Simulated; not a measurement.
`O[Si](O)(O)[S]` radical. Total charge 0; spin multiplicity 2.

```xyz
8

O    -1.024   -0.933   -0.714
Si   -0.097    0.146    0.078
O     1.031   -0.706    0.898
O     0.475    1.164   -1.054
S    -1.070    1.343    1.531
H    -1.392   -1.664   -0.215
H     1.648   -0.210    1.440
H     0.428    0.859   -1.963
```

What are the harmonic wavenumbers in cm⁻¹ at PBE0-D4/def2-TZVP (finite differences of forces, unscaled)? (An estimate is asked.)

Computed: 102, 181, 206, 257, 305, 320, 334, 344, 531, 803, 820, 835, 861, 980, 995, 3907, 3917, 3929.

Is this a minimum?

Yes, all 18 modes are real.

Give the ideal-gas thermochemistry at 298.15 K and 1 bar (rigid rotor, harmonic oscillator; point group C1, symmetry number 1).

Zero-point energy 117.4 kJ/mol; H(298) − E = 139.0 kJ/mol; entropy 354.0 J/(mol·K), of which translation 167.6, rotation 113.0, vibration 67.5, electronic 5.8; G(298) − E = 33.5 kJ/mol.

Rotational constants (cm⁻¹)?

0.1347, 0.08223, 0.07863.

Wall-clock times of runs on this molecule (8 atoms): PBE0-D4/def2-TZVP vibrational analysis, 2.2 min; PBE0-D4/def2-TZVP relaxation, 2.3 min. They ran on 4 threads of Arm Neoverse V2. The hosts were shared, so the times are rough. The program was a development build.
